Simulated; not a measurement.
Cost and result up the ladder for AlMe2(NH2) (C₂H₈AlN) (12 atoms). The state is a singlet with charge 0. Geometry: PBE0-D4/def2-SVP.

```csv
atom,x (Å),y (Å),z (Å)
Al1,0.0726,-0.1746,-0.0073
C2,-1.5839,0.1141,0.9970
C3,1.0065,1.2699,-0.9442
N4,0.7574,-1.8154,-0.0696
H5,-1.9699,-0.8034,1.4694
H6,-2.3802,0.5108,0.3434
H7,-1.4395,0.8624,1.7956
H8,1.9164,0.9314,-1.4657
H9,1.3046,2.0695,-0.2438
H10,0.3516,1.7458,-1.6944
H11,0.3572,-2.6330,0.3765
H12,1.6071,-2.0776,-0.5568
```

The program on 2 threads of Intel Xeon 6975P-C on a shared host. Times are rough, and most runs start from the orbitals of an earlier one. ωB97X-V/def2-TZVP serves as the yardstick here, not as an exact answer. Differences are given only for rows in sets of like size (and for xTB, whose basis is part of the method), since another set adds its own error. Binding counts from free atoms at the same level (Al doublet, C triplet, N quartet, H doublet; other spins of the atoms weren't run), without zero-point energy or a counterpoise term.

Correlated methods freeze 8 core orbitals.

Correlated methods converge slowly with the basis.

| level | functions | wall time | binding energy per atom (eV) | difference from ωB97X-V/def2-TZVP (eV) |
| --- | --- | --- | --- | --- |
| HF/STO-3G | 32 | 0.2 s | 3.60 | – |
| PBE-D4/def2-SVP | 100 | 1.1 s | 3.76 | – |
| PBE0-D4/def2-SVP | 100 | 1.2 s | 3.72 | – |
| HF/def2-TZVP | 178 | 1.7 s | 2.75 | -0.97 |
| PBE-D4/def2-TZVP (with forces) | 178 | 2.3 s | 3.76 | 0.03 |
| PBE0-D4/def2-TZVP | 178 | 2.4 s | 3.71 | -0.01 |
| r2SCAN-D4/def2-TZVP | 178 | 2.5 s | 3.72 | -0.01 |
| r2SCAN0-D4/def2-TZVP | 178 | 3.8 s | 3.68 | -0.05 |
| ωB97X-V/def2-TZVP | 178 | 6 s | 3.73 | 0.00 |
| CCSD(T)/def2-TZVP | 178 | 18 s | 3.58 | -0.14 |
